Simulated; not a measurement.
Results of a calculation; reference values are marked as such.
All-electron atom: Pa57+ in [Ar] 3d10 4s2 4p4 (the NIST ground configuration).

Level of theory: scalar-relativistic Kohn-Sham, BLYP, spin-polarised, spherical densities, finite nucleus; open shells are filled with parallel spins first (spin-orbit coupling, left out, can overturn this in heavy ions); Fermi nuclear charge, rms radius 5.6995 fm (a radial shooting solver on a logarithmic mesh with Libxc functionals).

Energy parts (hartree):
total: -24590.4032
kinetic: 29168.8532
electron-nucleus: -57692.5337
Hartree: 4266.6500
exchange-correlation: -333.3727

Orbitals (lengths in bohr, moments of r in powers of bohr):
orbital  occ.  eigenvalue (hartree)       <r^4>      <r^2>  <1/r>
1s up       1             -4269.674   2.077e-07  0.0002701  120.2
1s down     1             -4269.567   2.077e-07  0.0002701  120.2
2s up       1             -892.2501  0.00002839   0.004029  28.38
2s down     1             -892.1914  0.00002839   0.004029  28.37
2p up       3             -764.5243  0.00002546   0.003576  23.85
2p down     3             -764.4364  0.00002547   0.003576  23.85
3s up       1             -308.6055   0.0009397    0.02509  10.64
3s down     1             -308.5147   0.0009386    0.02508  10.64
3p up       3             -272.6734    0.001082    0.02647  9.375
3p down     3             -272.5712    0.001080    0.02646  9.376
3d up       5             -242.1462   0.0008028    0.02172  8.709
3d down     5             -242.0511   0.0008010    0.02170  8.710
4s up       1             -149.0551     0.01313    0.09739  5.187
4s down     1             -148.6191     0.01313    0.09735  5.191
4p up       3             -135.6219     0.01585     0.1064  4.706
4p down     1             -135.1815     0.01587     0.1064  4.707

The highest occupied level is 4p down at -3678.5 eV. For comparison, the ionisation energy in NIST's Atomic Spectra Database is 3637 eV (theoretical). In exact Kohn-Sham theory the highest level is minus the ionisation energy, but local and semilocal functionals leave it too shallow, through self-interaction and a potential that decays too fast; potentials with the right tail come closer. The spin density at the nucleus is -113.21 e/bohr^3 (1s -95.05, 2s 28.14, 3s 17.18, 4s -63.47).

Cost: the calculation behind this took 0.16 s on one thread (processor not recorded).
